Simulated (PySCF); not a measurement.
These are TPSSh-D3(BJ)/def2-TZVP // BP86-D3(BJ)/def2-SVP run with PySCF 2.14.0 values and carry that method's errors. Gas-phase values, no solvent. One relaxed conformer stands for a flexible species; it need not be the lowest. 

Reference species: [Zr(formamidinato)(Cl)3] (neutral, multiplicity 1).

```yaml
mean_distance_from_the_central_atom_to_its_bonded_neighbours: 2.370 Å
HOMO–LUMO gap: 4.44 eV
```

Changed species: [Zr(formamidinato)(OH)3] (X = OH; the reference has X = Cl).

Q: Give the shifts of the mean distance from the central atom to its bonded neighbours and HOMO–LUMO gap.

A: the mean distance from the central atom to its bonded neighbours falls by 0.176 Å, to 2.194 Å; the HOMO–LUMO gap increases by 0.88 eV, to 5.32 eV.
